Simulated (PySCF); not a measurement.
I$_{4}$Ti (SMILES [I][Ti]([I])([I])[I]), singlet, at a GFN2-xTB geometry (such geometries of metal compounds can be far from the true shape) (all electrons, no relativity).

PySCF was given this input:
```python
from pyscf import gto, scf, dft

mol = gto.M(
    atom='''
Ti   -0.000000    0.000000   -0.000000
I     2.095241   -0.595467   -1.496032
I     0.787832    0.442030    2.483275
I    -1.173643    2.168196   -0.950901
I    -1.709430   -2.014759   -0.036342
''',
    basis='3-21g',
    charge=0,
    spin=0,
    verbose=4,
)

mf = dft.RKS(mol)
mf.xc = 'blyp'
mf.kernel()
```

### Question
Predict the total energy from BLYP/3-21G (PySCF).

### Answer
-28405.6030 Eh

### Question
What nuclear repulsion energy does BLYP/3-21G give?

### Answer
3000.8426 Eh

### Question
Estimate the Mulliken (on the basis functions themselves) charges in atom order that BLYP/3-21G returns for this input.

### Answer
Ti1 0.11, I2 -0.03, I3 -0.03, I4 -0.03, I5 -0.03
